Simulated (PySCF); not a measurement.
Zero-point energy and free energy from harmonic frequencies

System: propargyl radical, HCCCH2 (C3H3), doublet, at the geometry optimised at the base level. Level: PBE0/6-31G, frequencies run with PySCF. Sums are taken with unrounded values, so a last digit can differ.

Electronic energy -115.827235 Eh; harmonic frequencies (cm⁻¹, unscaled): 371, 427, 496, 672, 740, 1066, 1115, 1497, 2038, 3195, 3294, 3518. At 298.15 K and 1 atm the ideal-gas enthalpy is -115.780342 Eh and the entropy 60.36 cal/(mol K).

Work out the zero-point energy, the thermal part of the enthalpy and the Gibbs energy.

The frequencies add up to 18430 cm⁻¹; half of that over 219474.6 cm⁻¹/Eh is 0.04199 Eh = 26.35 kcal/mol (the program: 26.35). H - E - ZPE = 3.08 kcal/mol comes from translation, rotation, pV and thermally filled vibrations (RT = 0.592 kcal/mol). TS = 298.15 × 60.36/1000 = 18.00 kcal/mol = 0.02868 Eh, so G = H - TS = -115.80902 Eh.
